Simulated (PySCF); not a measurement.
Structure with atom numbers: `[CH3:1][O:2][SiH2:3][B:4]([Cl:5])[Cl:6]` (H(Xn): hydrogen on atom n).

Geometry: PBE0-D3(BJ)/def2-SVP; GIAO absolute shieldings from PySCF 2.14, gas phase, non-relativistic, averaged over equivalent atoms.

At KT3/pcSseg-1 (148 basis functions, 17 s wall time on 1 thread of an Arm Neoverse V2, shared host):
```tsv
atoms	σ (ppm)
C1	126.8
O2	326.8
Si3	401.9
B4	33.5
Cl5/Cl6	569.7
H(Si3)	26.59
H(C1)	27.64
```

**Question.** What do these become at BHandHLYP/pcSseg-1?

**Answer.** 
```json
{"atoms": "C1", "σ at BHandHLYP/pcSseg-1": "130.7", "change": "+3.9"}
{"atoms": "O2", "σ at BHandHLYP/pcSseg-1": "349.7", "change": "+22.9"}
{"atoms": "Si3", "σ at BHandHLYP/pcSseg-1": "395.3", "change": "-6.6"}
{"atoms": "B4", "σ at BHandHLYP/pcSseg-1": "25.0", "change": "-8.5"}
{"atoms": "Cl5/Cl6", "σ at BHandHLYP/pcSseg-1": "609.8", "change": "+40.1"}
{"atoms": "H(Si3)", "σ at BHandHLYP/pcSseg-1": "26.97", "change": "+0.38"}
{"atoms": "H(C1)", "σ at BHandHLYP/pcSseg-1": "27.86", "change": "+0.22"}
```

The largest change is at Cl5/Cl6 (chlorine bonded to B). Cost: 148 basis functions, 12 s wall time on 1 thread of an Arm Neoverse V2, shared host.
